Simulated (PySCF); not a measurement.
All of these have the formula [C7H6F]+. The calculation used TDDFT wB97X-D/def2-SVPD, vertical, gas phase, core orbitals frozen in the response (PySCF 2.14.0, density-fitted response routines). Geometries: GFN2-xTB; one conformer of each isolated species. Triplets are in the Tamm–Dancoff approximation. Ions are computed without counter-ions or solvent.

A. `C#C[C+]1CCC=C1F`
B. `[CH2+]c1cccc(F)c1`
C. `[CH2+]c1ccc(F)cc1`

Lowest singlet levels (six at most, fewer where fewer were computed) with oscillator strengths:

1. 387 nm (f 0.000); 309 nm (f 0.400); 231 nm (f 0.039); 217 nm (f 0.001); 208 nm (f 0.001); 185 nm (f 0.079); T1 2.12 eV
2. 343 nm (f 0.032); 260 nm (f 0.439); 246 nm (f 0.000); 195 nm (f 0.000); 195 nm (f 0.000); 182 nm (f 0.017); T1 2.51 eV
3. 421 nm (f 0.034); 264 nm (f 0.347); 247 nm (f 0.000); 224 nm (f 0.000); 199 nm (f 0.000); 191 nm (f 0.156); T1 1.80 eV

Question: Which spectrum belongs to which structure?

Answer: 1 = A, 2 = C, 3 = B.
- A: S1 at 3.21 eV, HOMO-1→LUMO (97%); Löwdin shares by element: HOMO carbon 69% or more (atoms not listed hold the other 31%); LUMO carbon 74% or more (atoms not listed hold the other 26%); HOMO -14.79 and LUMO -7.22 eV; point group Cs, 1 of its 6 listed states under f = 0.0005.
- B: S1 at 2.95 eV, HOMO→LUMO (97%); Löwdin shares by element: HOMO carbon 59% or more, fluorine 13% (atoms not listed hold the other 28%); LUMO carbon 73% or more (atoms not listed hold the other 27%); HOMO -14.56 and LUMO -7.53 eV; point group Cs, 3 of its 6 listed states under f = 0.0005.
- C: S1 at 3.62 eV, HOMO→LUMO (99%); Löwdin shares by element: HOMO carbon 83% or more (atoms not listed hold the other 17%); LUMO carbon 70% or more (atoms not listed hold the other 30%); HOMO -15.07 and LUMO -7.20 eV; point group C2v, 3 of its 6 listed states under f = 0.0005.

Cost: 3 timed runs behind this (TDDFT wB97X-D/def2-SVPD; inputs of 14 atoms) needed 36 to 67 s of wall time each, on one thread of AMD EPYC (where recorded). Some hosts were shared with other jobs.
